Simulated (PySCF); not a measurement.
CH7FN2Si, SMILES N[Si](F)(N)C. Heavy atoms are numbered as in [CH3:1][Si:2]([NH2:3])([NH2:4])[F:5]. Hydrogens are named by the atom that carries them.

Coordinates come from a PBE-D3(BJ)/def2-SVP optimisation. The structure was generated by enumeration, and PubChem lists no compound with its InChIKey, so it may never have been made. Other conformers were not sampled.

The numbers are results of PBE/def2-TZVP (PySCF), not measurements.

ESP charges are fitted to the potential on shells at 1.4 to 2.0 van der Waals radii. Atomic charges (e), one atom of each kind:

```
atom      meta-Löwdin     ESP fit
--------  -----------  ----------
C1 (CH3)        -0.64  (withheld)
Si2              1.25        1.09
N3 (NH2)        -0.73  (withheld)
F5              -0.51       -0.35
H on C1          0.13  (withheld)
H on N3          0.24        0.37
```

Q: Fill in the missing entries. (Estimate from the structure and the level; the computed values follow.)

A: 
- C1 (CH3), ESP fit: -0.89
- N3 (NH2), ESP fit: -0.99
- H on C1, ESP fit: 0.23

Computed Mayer and Wiberg (Löwdin basis) orders of the bonds:
| bond | Mayer | Wiberg |
|---|---|---|
| C1–Si2 | 0.96 | 1.17 |
| Si2–N3 | 1.19 | 1.53 |
| Si2–N4 | 1.17 | 1.49 |
| Si2–F5 | 1.11 | 1.62 |
